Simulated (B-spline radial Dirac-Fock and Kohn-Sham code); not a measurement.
Characteristic X-ray lines: Hs⁸⁹⁺

System: hassium as Hs⁸⁹⁺, [Ar] 3d1 (predicted ground configuration).

Level of theory: multi-electron Dirac-Fock with separately optimised hole states, Breit and Lamb-shift corrections added in first order; a radial finite-basis atomic code. A line energy is the difference of two single-hole energies; the list is a selection of electric-dipole transitions between resolved j subshells. No correlation.

```
       line  energy (eV)  wavelength (Å)
 Kβ1 (K-M3)     167743.1        0.073913
 Kβ3 (K-M2)     165366.7        0.074975
 Kα1 (K-L3)     148356.4        0.083572
 Kα2 (K-L2)     139512.7        0.088869
Lβ3 (L1-M3)      29207.6         0.42449
Lβ4 (L1-M2)      26831.2         0.46209
 Lη (L2-M1)      25450.7         0.48715
 Lℓ (L3-M1)      16606.9         0.74658
```

Values without a named source are computed, but for edge energies of neutral atoms, which are taken from tables.
